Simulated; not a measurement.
La+, 56 electrons, occupied as [Xe] 5d2 (the NIST ground configuration). Method: Dirac Kohn-Sham, LDA (Slater exchange, Perdew-Zunger correlation), spin-unpolarised, spherical densities, finite nucleus; open shells are shared between the two j in proportion to 2j + 1; Fermi nuclear charge, rms radius 4.855 fm; computed with a radial shooting solver on a logarithmic mesh with Libxc functionals.

Normalised radial functions P(r) = r R(r) (large component), r in bohr:

| r | 4d5/2 | 5p3/2 | 5d3/2 |
|---|---|---|---|
| 0.002882 | 0.0001 | 0.0032 | 0.0000 |
| 0.003875 | 0.0002 | 0.0056 | 0.0001 |
| 0.00521 | 0.0004 | 0.0097 | 0.0002 |
| 0.007004 | 0.0009 | 0.0163 | 0.0003 |
| 0.009417 | 0.0022 | 0.0272 | 0.0007 |
| 0.01266 | 0.0049 | 0.0441 | 0.0015 |
| 0.01702 | 0.0110 | 0.0693 | 0.0033 |
| 0.02307 | 0.0243 | 0.1048 | 0.0071 |
| 0.03102 | 0.0507 | 0.1467 | 0.0144 |
| 0.0417 | 0.1011 | 0.1862 | 0.0281 |
| 0.05607 | 0.1893 | 0.2029 | 0.0518 |
| 0.07538 | 0.3266 | 0.1662 | 0.0879 |
| 0.1013 | 0.5044 | 0.0510 | 0.1336 |
| 0.1363 | 0.6680 | -0.1270 | 0.1730 |
| 0.1832 | 0.6999 | -0.2767 | 0.1744 |
| 0.2463 | 0.4599 | -0.2548 | 0.1013 |
| 0.3311 | -0.0941 | 0.0053 | -0.0514 |
| 0.4452 | -0.7762 | 0.3443 | -0.2190 |
| 0.5986 | -1.2193 | 0.4272 | -0.2790 |
| 0.8048 | -1.1790 | 0.0764 | -0.1446 |
| 1.082 | -0.7791 | -0.4822 | 0.1446 |
| 1.455 | -0.3512 | -0.8313 | 0.4450 |
| 1.956 | -0.1025 | -0.7763 | 0.6165 |
| 2.629 | -0.0176 | -0.4750 | 0.6100 |
| 3.535 | -0.0016 | -0.1927 | 0.4691 |
| 4.753 | -0.0001 | -0.0486 | 0.2782 |
| 6.39 | 0.0000 | -0.0067 | 0.1188 |
| 8.592 | 0.0000 | -0.0004 | 0.0326 |

4d5/2: eigenvalue -106.33 eV, 1 radial node at r = 0.317 bohr, <r> = 0.772 bohr, 90 % of the charge inside 1.16 bohr. 5p3/2: eigenvalue -25.717 eV, 3 radial nodes at r = 0.111, 0.330, 0.839 bohr, <r> = 1.84 bohr, 90 % of the charge inside 2.69 bohr. 5d3/2: eigenvalue -7.483 eV, 2 radial nodes at r = 0.303, 0.944 bohr, <r> = 2.87 bohr, 90 % of the charge inside 4.46 bohr.

Cost: the calculation behind this took 0.15 s of wall time on one thread of Intel Xeon Platinum 8488C. The host was shared with other jobs, which can slow a run.
